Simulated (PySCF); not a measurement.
Input for PySCF:
```python
from pyscf import gto, scf
from pyscf.prop import polarizability

mol = gto.M(
    atom='''
B     0.15821246   -0.61014350   -0.82782184
H    -0.35060432   -1.66559223   -1.02874659
F     1.44487790   -0.67256169   -0.36845431
F     0.02989982    0.28299148   -1.86135234
C    -0.07447018    1.43835263    0.73740554
N    -0.68698896    0.14587352    0.42710144
C    -0.78629531   -0.70449773    1.60920414
H    -0.64192902    1.97129702    1.50247088
H     0.94088996    1.26320988    1.08782584
H    -0.02604053    2.03435536   -0.17094511
H    -1.61372686    0.30790033    0.03719496
H    -1.32221239   -0.20036140    2.41608503
H     0.22142675   -0.94910390    1.94084687
H    -1.29834990   -1.62909953    1.35326883
''',
    basis='6-31g',
    verbose=4,
)

mf = scf.RHF(mol)
mf.kernel()
alpha = mf.Polarizability().polarizability()[2, 2]
print('alpha_zz =', alpha)
```

Problem. What Mulliken (on the basis functions themselves) charges in atom order does PySCF with HF/6-31G, polarisability give?

Solution. B1 1.06, H2 -0.20, F3 -0.52, F4 -0.52, C5 -0.29, N6 -0.88, C7 -0.28, H8 0.17, H9 0.22, H10 0.23, H11 0.39, H12 0.18, H13 0.22, H14 0.21

Problem. What HOMO-LUMO gap does HF/6-31G, polarisability give?

Solution. 17.34 eV

Problem. Estimate the HOMO energy that HF/6-31G, polarisability returns for this input.

Solution. -12.18 eV

Problem. What is the computed polarisability along z (HF/6-31G, polarisability)?

Solution. 36.7 bohr³

Problem. What is the computed total energy (HF/6-31G, polarisability)?

Solution. -358.4158 Eh
